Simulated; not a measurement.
Ideal-gas functions of `F[CH2][In]([SH])[Cl]` at 298.15 K and 1 bar, from a frequency run at PBE0-D4/def2-TZVP.

Molar mass 216.37 g/mol, point group Cs (symmetry number 1), electronic degeneracy 1, moments of inertia 255.751, 362.53, 615.093 u Å². Harmonic wavenumbers (cm⁻¹, unscaled): 43, 49, 86, 102, 232, 267, 347, 368, 522, 685, 686, 1060, 1243, 1252, 1464, 2703, 3061, 3127.

Use S(trans) = R[1.5 ln M + 2.5 ln T − 1.1517]; rotational temperatures θ = 24.2544 K / I; S(rot) = R[ln(√π/σ · √(T³/θAθBθC)) + 1.5]; for each mode x = 1.438777 ν̃/T, S = R[x/(eˣ − 1) − ln(1 − e⁻ˣ)] and H = RT x/(eˣ − 1); 1 cm⁻¹ = 0.0119627 kJ/mol; R = 8.31446 J/(mol·K).

By hand: the entropy, in J/(mol·K).

Translation 175.9. Rotation: θ = 0.0948, 0.0669, 0.0394 K, giving 122.8. Vibration, mode by mode: 21.40, 20.32, 15.69, 14.29, 7.80, 6.76, 4.94, 4.55, 2.53, 1.36, 1.35, 0.31, 0.14, 0.14, 0.06, 0.00, 0.00, 0.00, in all 101.6. Electronic 0.0. Sum 400.3 J/(mol·K).

By hand: H − E and G − E in kJ/mol, counted from the electronic energy.

Zero-point energy ½ × 17297 × 0.0119627 = 103.5; thermal vibration 14.1; translation, rotation and pV give 4 RT = 9.9. H − E = 127.5 kJ/mol, and G − E = 127.5 − 298.15 × 400.3/1000 = 8.2 kJ/mol.

Vibration gives 25 % of the entropy, 71.7 J/(mol·K) of it from the modes under 150 cm⁻¹: soft modes count most, and the harmonic formula is weakest for them. The sum counts one conformer and one mirror image; others add a mixing term.

Wall-clock times of runs on this molecule (8 atoms): PBE0-D4/def2-TZVP relaxation, 75 s; PBE0-D4/def2-TZVP vibrational analysis, 2.5 min. They ran on 4 threads of Intel Xeon Platinum 8175M. The hosts were shared, and the program was a development build.
